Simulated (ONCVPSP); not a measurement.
# Np: one change to an ONCV potential, before and after

ONCVPSP 4.0.1 input, shortened (lines: element, Z, core and valence counts, functional; n l f; lmax; l rc ep ncon nbas qcut; lloc lpopt rc5 dvloc0; l nproj debl; icmod fcfact rcfact), PBEsol, scalar-relativistic:

```
  Np 93.00   13    5  -116133      upf
    1    0    2.00
    2    0    2.00
    2    1    6.00
    3    0    2.00
    3    1    6.00
    3    2   10.00
    4    0    2.00
    4    1    6.00
    4    2   10.00
    4    3   14.00
    5    0    2.00
    5    1    6.00
    5    2   10.00
    5    3    4.00
    6    0    2.00
    6    1    6.00
    6    2    1.00
    7    0    1.00
    3
    0    2.00    0.00    3    8    5.70
    1    2.10    0.00    5   10    4.20
    2    4.00    0.00    4    8    4.30
    3    1.70    0.00    5    9    8.80
    3    5    1.70    0.00
    0    2    3.00
    1    1    2.20
    2    3    3.40
    3    0    2.60
    3    1.75    1.65
```

All-electron outer shells of the reference configuration (PBEsol, scalar-relativistic, ld1.x):

```csv
shell,level (eV),outermost node (bohr),outermost maximum (bohr)
5d,-110.78,0.42,0.78
6s,-56.21,0.76,1.32
6p,-30.20,0.87,1.58
5f,-10.45,0.43,1.02
7s,-9.48,1.70,3.25
6d,-7.93,1.05,2.29
```

Change: core correction Teter function, fcfact 7.6, rcfact 1.65.

Cutoffs: the cutoffs (Ha) at which the residual kinetic energy of the hardest occupied pseudo-wave falls to 1 and 0.1 mHa per electron; they do not see the model core or the augmentation charge, which bear on the density cutoff. Errors are all-electron minus pseudo energies relative to the spin-unpolarised reference configuration.

Q: What does the change do?

A: The potential gets neither clearly harder nor softer (37 Ha and 91 Ha → 37 Ha and 91 Ha); both files keep a bound ghost (p, s); of the 4 tests that both files solve, the error grows in 4 and shrinks in 0 by more than 15 % and 0.3 meV (median size 13.6 → 20.5 meV). A model core, the more so a compact one, raises the density cutoff, which this test does not measure.

```tsv
quantity	base	changed
cutoff, loose	37 Ha	37 Ha
cutoff, tight	91 Ha	91 Ha
bound ghosts	s, p	s, p
GHOST(+) flags under 300 eV	d at 194.7 eV	d at 194.7 eV
error for 5f4 6s2 6p6 6d1 7s2, meV [ΔE -6.86 eV]	-3.5	-4.6
error for 5f4 6s2 6p6 6d1 7s0, meV [ΔE 12.24 eV]	-21	-26
error for 5f4 6s2 6p6 6d0 7s0, meV [ΔE 30.55 eV]	-19	-58
error for 5f4 6s2 6p6 6d0 7s2, meV [ΔE -1.44 eV]	-7.7	-15
s: phases at 2.03 bohr within 0.05 rad from the reference energy up to (Ha; the scan ends near 5)	to the end of the scan	to the end of the scan
p: phases at 2.13 bohr within 0.05 rad from the reference energy up to (Ha; the scan ends near 5)	to the end of the scan	to the end of the scan
d: phases at 4.07 bohr within 0.05 rad from the reference energy up to (Ha; the scan ends near 5)	-0.1	-0.1
f: phases at 1.73 bohr within 0.05 rad from the reference energy up to (Ha; the scan ends near 5)	1.4	1.4
rms error of d²Exc/dni dnj with the model core, mHa	2.08	3.18
```

 A true bound ghost makes a file unfit for plane-wave use even where its test errors are small: the radial tests pick states by their node count and pass the ghost by.

The phases are scanned on a grid, which can step over a narrow ghost, so a range of agreement may be shorter than given.

Timing: of two timed runs behind this, the shorter took 7.7 s of wall time and the longer 7.9 s, on one thread (processor not recorded).
